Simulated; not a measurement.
Reactions of H₈InNSi₂ (`N[SiH]([SiH3])[InH2]`).

Isolated molecules relaxed with PBE0-D4/def2-TZVP; ΔE leaves out vibrations. CCSD(T)/CBS adds triple-zeta CCSD(T) − MP2 to the extrapolated MP2 energy (def2 sets, frozen cores). This one scheme is used for every species, atoms too. For atomizations the MP2-based limit and the directly extrapolated one differ by several kJ/mol either way, and by 10 to 25 for some Ge, Se and Sn compounds, so smaller differences from it don't rank the levels. Functionals use def2-TZVPP. Open shells (•) are unrestricted, without spin–orbit coupling. Spin–orbit coupling would lower the free atoms: a little for Si; strongly for In. def2 core potentials past Kr. For Br, In outer-core shells are correlated without core-valence functions, so the limit isn't a true one: a few kJ/mol of doubt a bond, and 10 to 20 or more in all where bonds break to atoms. Scalar relativity is left out up to krypton. Each species was taken in one conformer, which may not be the lowest.

```
                                                                     reaction  CCSD(T)/CBS(def2) (kJ/mol)
      `N[SiH]([SiH3])[InH2]` + `O[SiH3]` → `N[SiH]([SiH3])O[SiH3]` + `[InH3]`                           ?
                `N[SiH]([SiH3])[InH2]` + H₂O → `[OH][InH2]` + `N[SiH2][SiH3]`                         -16
             `N[SiH]([SiH3])[InH2]` + `OBF` → `FB[O][InH2]` + `N[SiH2][SiH3]`                         -43
 `N[SiH]([SiH3])[InH2]` + `C=C[SiH2]N` → `C=C[SiH2]N[SiH3]` + `N[SiH2][InH2]`                         -56
             `N[SiH]([SiH3])[InH2]` + `CCO` → `CC[O][InH2]` + `N[SiH2][SiH3]`                         -14
                             `N[SiH]([SiH3])[InH2]` → 8 H• + In• + N• + 2 Si•                        3338
                 `N[SiH]([SiH3])[InH2]` + HBr → `N[SiH]([SiH3])Br` + `[InH3]`                         -85
    `N[SiH]([SiH3])[InH2]` + `CB(C)CCl` → `CB(C)C[SiH3]` + `N[SiH](Cl)[InH2]`                        -194
     `N[SiH]([SiH3])[InH2]` + `[SiH3]CS` → `[SiH3]CS[SiH3]` + `N[SiH2][InH2]`                           ?
`N[SiH]([SiH3])[InH2]` + `CO[SiH3]` → `N[SiH]([SiH3])O[SiH3]` + `[CH3][InH2]`                           ?
```

Fill in the missing values. (An estimate is asked.)

The program gave: `N[SiH]([SiH3])[InH2]` + `O[SiH3]` → `N[SiH]([SiH3])O[SiH3]` + `[InH3]`: -95.8 kJ/mol; `N[SiH]([SiH3])[InH2]` + `[SiH3]CS` → `[SiH3]CS[SiH3]` + `N[SiH2][InH2]`: -51.7 kJ/mol; `N[SiH]([SiH3])[InH2]` + `CO[SiH3]` → `N[SiH]([SiH3])O[SiH3]` + `[CH3][InH2]`: -178.8 kJ/mol.

Largest T1 diagnostic: 0.017, for `[OH][InH2]`.

Wall-clock times of runs on species here (2 to 16 atoms): PBE0-D4/def2-TZVPP single point (23 runs), 0.2 to 7.5 s each on 2 to 4 threads, plus one NVIDIA H100 GPU for one of the runs; PBE0-D4/def2-TZVP relaxation (23 runs), 0.8 s to 2.2 min each on 2 to 4 threads, plus one NVIDIA H100 GPU for one of the runs; CCSD(T)/def2-TZVPP single point (23 runs), 0.3 s to 19 min each on 2 to 4 threads, plus one NVIDIA H100 GPU for 3 of the runs; PBE0-D4/def2-TZVP vibrational analysis (20 runs), 0.8 s to 5.3 min each on 2 to 4 threads. They ran on various AMD EPYC, Arm Neoverse and Intel Xeon processors (where recorded). Some hosts and some GPUs were shared, so the times are rough. The program was a development build.
